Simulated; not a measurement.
Species: Zn2+. Configuration: [Ne] 3s2 3p5.5 3d10 4d0.5 (fractional occupations, a model configuration).

All-electron calculation, scalar-relativistic Kohn-Sham, BLYP, spin-polarised, spherical densities, finite nucleus; open shells are filled with parallel spins first; Fermi nuclear charge, rms radius 3.9283 fm. Program: a radial shooting solver on a logarithmic mesh with Libxc functionals.

Energy parts (Ry):
part                       energy
total                 -3587.03698
kinetic                3644.36956
electron-nucleus      -8587.57492
Hartree                1498.32408
exchange-correlation   -142.15571

Orbitals (lengths in bohr, moments of r in powers of bohr; <r^-3> diverges for s and p1/2):
orbital  occ.  eigenvalue (Ry)    <r^-3>
1s up       1        -702.5780         -
1s down     1        -702.5556         -
2s up       1        -87.24033         -
2s down     1        -87.22226         -
2p up       3        -75.93888     796.1
2p down     3        -75.91299     796.0
3s up       1        -11.55858         -
3s down     1        -11.49701         -
3p up       3         -8.18997     104.0
3p down   2.5         -8.13101     103.7
3d up       5         -2.75213     10.10
3d down     5         -2.70606     10.03
4s up       0         -1.93054         -
4s down     0         -1.92014         -
4p up       0         -1.35290     7.228
4p down     0         -1.33821     7.412
4d up     0.5         -0.68708    0.4793
4f up       0         -0.35923  0.008597

The highest occupied level is 4d up at -9.348 eV. The configuration is held as typed, so some empty levels lie below it. Summed over all electrons, <r^2> = 23.58 bohr^2, which gives a Langevin (diamagnetic) susceptibility term of -18.7 x 10^-6 cm^3/mol. The electron density at the nucleus is 2.534e+04 e/bohr^3 (large components only). Spin moment in Bohr magnetons: 1. The density falls to 0.001 e/bohr^3 at r = 3.54 bohr. The spin density at the nucleus is 0.0407 e/bohr^3 (1s -0.4357, 2s 0.1017, 3s 0.3748).

The run behind this took 0.29 s on one thread (processor not recorded).
